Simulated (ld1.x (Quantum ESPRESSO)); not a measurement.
## Transferability test, TM semilocal potential for Fm (Z = 100)

ld1.x (Quantum ESPRESSO) 7.5 input, shortened:

```
&input
   title='Fm', zed=100., rel=1, dft='PBE', iswitch=3,
   config='[Rn] 5f12 6d0 7s1 7p0'
 /
 &inputp
   pseudotype=1, tm=.true., lloc=2,
   nlcc=.true., rcore=0.55
 /
4
6S  1  0   2.00   0.00  1.80  1.80  0.0
6P  2  1   6.00   0.00  2.25  2.25  0.0
5F  4  3  12.00   0.00  1.00  1.00  0.0
6D  3  2   0.00   0.00  3.45  3.45  0.0
 &test
   configts(1)='5f12 6s2 6p6 6d0 7s1 7p0'
 /
```

Occupied shells without a wave of their own: 7s. They enter only through the test configuration that unscreens the potential, and ld1.x also counts them in the model core charge.

Energies are relative to the spin-unpolarised reference configuration 5f12 6s2 6p6 6d0 7s1 7p0; without spin polarisation the order of configurations can differ from experiment. Not all tests gave a result: 1 of 7 tests not solved or not reliable. Left out of the table: 5f12 6s2 6p6 6d0 7s0 7p2 (solver errors, printed error -8.9 eV).

ld1.x takes every shell without a wave as core, so the model core holds the 7s electrons as well and exchange and correlation see them twice. This cancels in the reference configuration, but the file is broken for other ones, and its errors say nothing about a proper core correction.

```tsv
valence configuration	charge	ΔE all-electron (eV)	error AE − PS (meV)
5f12 6s2 6p6 6d0 7s2 7p0	0	-6.735	+590
5f12 6s2 6p6 6d0 7s0 7p0	+2	12.632	-1224
5f11 6s2 6p6 6d0 7s0 7p0	+3	39.800	-1841
5f12 6s2 6p6 6d1 7s0 7p0	+1	3.398	-866
5f12 6s2 6p6 6d1 7s1 7p0	0	-3.197	-64
5f12 6s2 6p6 6d0 7s1.5 7p0	+0.5	-4.058	+369
```

Levels in the configuration 5f12 6s2 6p6 6d0 7s0 7p0:

| level | all-electron (eV) | pseudo (eV) |
| --- | --- | --- |
| 5f | -19.687 | -20.355 |
| 6s | -74.892 | -75.531 |
| 6p | -39.635 | -40.210 |

These tests converged, but a pseudo level misses the all-electron one widely, so the file describes the atom poorly there or has found another state: 5f11 6s2 6p6 6d0 7s0 7p0: empty 7p by 12.0 eV.

The potential misses its own reference levels by up to 0.9 eV.

Timing: the calculation behind this took 2.5 s of wall time on one thread (processor not recorded).
